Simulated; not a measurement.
The numbers below are computed, except where a source is named.
Ra+, configuration [Rn] 7s1 (the NIST ground configuration). Code: a radial shooting solver on a logarithmic mesh with Libxc functionals. Model: Dirac Kohn-Sham, XLYP, spin-unpolarised, spherical densities, finite nucleus; Fermi nuclear charge, rms radius 5.7211 fm.

X-ray form factor f0, the Fourier transform of the density (f0(0) = 87):

| sin(theta)/lambda (1/angstrom) | f0 (electrons) |
|---|---|
| 0.05 | 85.621 |
| 0.1 | 82.247 |
| 0.15 | 78.077 |
| 0.2 | 73.758 |
| 0.25 | 69.584 |
| 0.3 | 65.699 |
| 0.4 | 58.870 |
| 0.5 | 53.032 |
| 0.6 | 47.935 |
| 0.8 | 39.657 |
| 1 | 33.397 |
| 1.25 | 27.310 |
| 1.5 | 22.577 |
| 2 | 16.644 |

Run time: the calculation behind this took 0.24 s of wall time on one thread (processor not recorded).
